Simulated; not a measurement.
The numbers below are computed, except where a source is named.
Er, 68 electrons, occupied as [Xe] 4f12 6s1 5f1 (not the ground configuration).

Level of theory: scalar-relativistic Kohn-Sham, SCAN, spin-polarised, spherical densities, finite nucleus; open shells are filled with parallel spins first (spin-orbit coupling, left out, can overturn this in heavy ions); meta-GGA in the generalised Kohn-Sham scheme; Fermi nuclear charge, rms radius 5.2516 fm (a radial shooting solver on a logarithmic mesh with Libxc functionals).

Energy parts (eV):
total: -356110.96
kinetic: 386032.99
electron-nucleus: -873595.48
Hartree: 139035.62
exchange-correlation: -7584.10

Orbitals (lengths in bohr, moments of r in powers of bohr; r(max) is where P^2 peaks):
| orbital | occ. | eigenvalue (eV) | <1/r> | <r^2> | r(max) |
|---|---|---|---|---|---|
| 1s up | 1 | -57447.35 | 77.54 | 0.0005680 | 0.01286 |
| 1s down | 1 | -57447.34 | 77.54 | 0.0005680 | 0.01286 |
| 2s up | 1 | -9678.657 | 18.07 | 0.008828 | 0.07316 |
| 2s down | 1 | -9678.601 | 18.07 | 0.008827 | 0.07316 |
| 2p up | 3 | -8556.998 | 16.68 | 0.007187 | 0.05957 |
| 2p down | 3 | -8556.954 | 16.68 | 0.007187 | 0.05957 |
| 3s up | 1 | -2183.070 | 6.671 | 0.05789 | 0.2069 |
| 3s down | 1 | -2182.059 | 6.674 | 0.05785 | 0.2068 |
| 3p up | 3 | -1839.506 | 6.225 | 0.05836 | 0.2037 |
| 3p down | 3 | -1838.455 | 6.227 | 0.05832 | 0.2036 |
| 3d up | 5 | -1409.337 | 5.892 | 0.04881 | 0.1666 |
| 3d down | 5 | -1408.479 | 5.894 | 0.04876 | 0.1666 |
| 4s up | 1 | -439.9079 | 2.807 | 0.2911 | 0.4742 |
| 4s down | 1 | -437.6988 | 2.806 | 0.2914 | 0.4742 |
| 4p up | 3 | -326.3678 | 2.571 | 0.3300 | 0.4955 |
| 4p down | 3 | -324.1925 | 2.569 | 0.3305 | 0.4955 |
| 4d up | 5 | -173.9485 | 2.270 | 0.3954 | 0.5120 |
| 4d down | 5 | -171.7741 | 2.267 | 0.3968 | 0.5121 |
| 5s up | 1 | -57.7814 | 1.060 | 1.763 | 1.105 |
| 5s down | 1 | -57.5087 | 1.053 | 1.778 | 1.110 |
| 5p up | 3 | -31.8484 | 0.8721 | 2.560 | 1.273 |
| 5p down | 3 | -31.5421 | 0.8728 | 2.533 | 1.283 |
| 4f up | 7 | -8.8609 | 1.654 | 0.9144 | 0.5093 |
| 6s up | 1 | -8.0611 | 0.3513 | 14.40 | 3.135 |
| 4f down | 5 | -6.8361 | 1.634 | 0.9717 | 0.5105 |
| 5f up | 1 | -0.4232 | 0.06227 | 345.3 | 16.19 |

The highest occupied level is 5f up at -0.423 eV. The spin density at the nucleus is 45.36 e/bohr^3 (1s 0.16, 2s -0.68, 3s -8.82, 4s 4.03, 5s 7.18, 6s 43.48). The electron density at the nucleus is 9.193e+05 e/bohr^3 (large components only). The density falls to 0.001 e/bohr^3 at r = 4.37 bohr. Spin moment in Bohr magnetons: 4.

Empty levels of this run are not shown, since the potential may be unsettled where no density lies.

The run behind this took 0.74 s of wall time on one thread (processor not recorded).
